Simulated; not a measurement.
Cost and result for the atomization energy of CH9AsSi2 (`[SiH3]C[AsH][SiH3]`) (13 atoms, 12 bonds).

| atom | x (Å) | y (Å) | z (Å) |
| --- | --- | --- | --- |
| Si1 | -1.352 | -0.727 | -1.843 |
| C2 | 0.017 | 0.067 | -0.843 |
| As3 | 0.455 | -1.013 | 0.769 |
| Si4 | 1.405 | 0.757 | 2.010 |
| H5 | -1.602 | 0.035 | -3.097 |
| H6 | -0.980 | -2.123 | -2.197 |
| H7 | -2.606 | -0.757 | -1.044 |
| H8 | 0.931 | 0.110 | -1.441 |
| H9 | -0.257 | 1.089 | -0.573 |
| H10 | -0.899 | -0.840 | 1.450 |
| H11 | 1.585 | 0.345 | 3.427 |
| H12 | 0.566 | 1.986 | 1.955 |
| H13 | 2.737 | 1.070 | 1.426 |

The species carries charge 0 and has multiplicity 1. Correlated methods include outer-core shells of As, which these sets cover unevenly. Scalar relativity is left out up to krypton. The structure was optimised at the PBE0-D4/def2-TZVP level. It is one conformer, not always the lowest. Program: an electronic-structure code. All runs use 4 threads of an Arm Neoverse V1 on a shared host. Times are those of one run each, without the atoms' runs, and a repeat can differ threefold. Electronic energies, without spin–orbit coupling; frozen cores. CCSD(T)/CBS adds CCSD(T) − MP2 in def2-TZVPP to the MP2 limit, and its time is that of the two runs behind it. T1 = 0.011. With those shells the extrapolation isn't a true limit. B3LYP takes the VWN-RPA correlation (the form of Gaussian; ORCA's B3LYP/G).

CCSD(T)/CBS is a level of theory with its own doubt, some kJ/mol a heavy atom from the limit and from the frozen cores, so smaller differences don't rank the functionals.

```tsv
level	functions	wall time	atomization (kJ/mol)	difference from CCSD(T)/CBS	per bond
PBE-D4/def2-TZVPP (with forces)	289	3.9 s	3938.9	-21.8	-1.8
PBE0-D4/def2-TZVPP	289	6 s	3920.9	-39.8	-3.3
r2SCAN-D4/def2-TZVPP (with forces)	289	7 s	3953.9	-6.8	-0.6
B3LYP-D4/def2-TZVPP (with forces)	289	9 s	3966.3	5.6	0.5
B2PLYP/def2-TZVPP	289	10 s	3900.0	-60.7	-5.1
ωB97X-V/def2-TZVPP	289	14 s	3996.6	35.9	3.0
ωB97M-V/def2-TZVPP (with forces)	289	20 s	3958.0	-2.7	-0.2
MP2/def2-QZVPP	556	43 s	3885.2	-75.5	-6.3
CCSD(T)/def2-TZVPP	289	6.6 min	3865.6	-95.1	-7.9
CCSD(T)/CBS(def2)	–	7.3 min	3960.7	0.0	0.0
```

The D4 term adds +51.8 kJ/mol with B3LYP and +27.3 kJ/mol with PBE0; it sums over pairs of atoms, weighted by their polarisabilities, and B3LYP, whose exchange is more repulsive, gets the larger term. In def2-TZVPP, CCSD(T) changes the Hartree–Fock value by +924.0 kJ/mol (the triples alone add +41.3 kJ/mol) and MP2 changes it by +887.5 kJ/mol; breaking electron pairs costs correlation energy, which Hartree–Fock lacks. From PBE to PBE0 (25 % exact exchange), in def2-TZVPP and without D4, the atomization energy moves by −13.4 kJ/mol: exact exchange takes away binding that semilocal exchange gives to molecules.
